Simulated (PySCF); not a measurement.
HIn, charge -1, doublet, geometry from GFN2-xTB (such geometries of metal compounds can be far from the true shape) (a state made from the parent by changing its charge; the spin is typed, not shown lowest) (core potentials on In).

PySCF was given this input:
```python
from pyscf import gto, scf, dft, solvent

mol = gto.M(
    atom='''
In   -0.000000   -0.000000   -0.035763
H     0.000000    0.000000    1.752387
''',
    basis='def2-svpd',
    ecp={'In': 'def2-svpd'},
    charge=-1,
    spin=1,
    verbose=4,
)

mf = dft.UKS(mol)
mf.xc = 'b3lyp'
mf = mf.PCM()
mf.with_solvent.method = 'IEF-PCM'
mf.with_solvent.eps = 7.4257
mf.kernel()
```

Question: Estimate the nuclear repulsion energy that B3LYP/def2-SVPD, IEF-PCM(tetrahydrofuran) (PySCF) returns for this input.

Answer: 6.2146 Eh

Question: What number of basis functions does B3LYP/def2-SVPD, IEF-PCM(tetrahydrofuran) give?

Answer: 40

Question: What is the computed Mulliken (on the basis functions themselves) charges in atom order (B3LYP/def2-SVPD, IEF-PCM(tetrahydrofuran))?

Answer: In1 -0.84, H2 -0.16

These values belong to the state on which the SCF converged, which isn't shown to be the lowest.
